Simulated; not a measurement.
Intended: HBe, charge +1, singlet, at a GFN2-xTB geometry (such geometries of metal compounds can be far from the true shape) (a state made from the parent by changing its charge), BLYP/cc-pVTZ.

Here is a job for the program.
Input:
```yaml
crystal:
  periodic: [false, false, false]
  atoms:
    - {symbol: Be, position_ang: [-0.00000000, -0.00000000, -0.27954677]}
    - {symbol: H, position_ang: [0.00000000, 0.00000000, 1.11818707]}
basis:
  gaussian:
    orbitals: cc-pVTZ
hamiltonian:
  xc: blyp
total_charge: 1
accuracy: tight
```

Output, abridged:

```
Error: YAML parse error: error: line 12 column 1: unknown variant `tight`, expected one of low, medium, high
  --> <input>:12:1
   |
10 |   xc: blyp
11 | total_charge: 1
12 | accuracy: tight
   | ^ unknown variant `tight`, expected one of low, medium, high
```

What went wrong, and how is it mended?

accuracy has a value that isn't offered. The program stops before any SCF cycle: `Error: YAML parse error: error: line 12 column 1: unknown variant 'tight', expected one of low, medium, high`. Mend: low, medium or high.
```diff
 total_charge: 1
-accuracy: tight
```
The mended run converges to -14.93990 Eh.
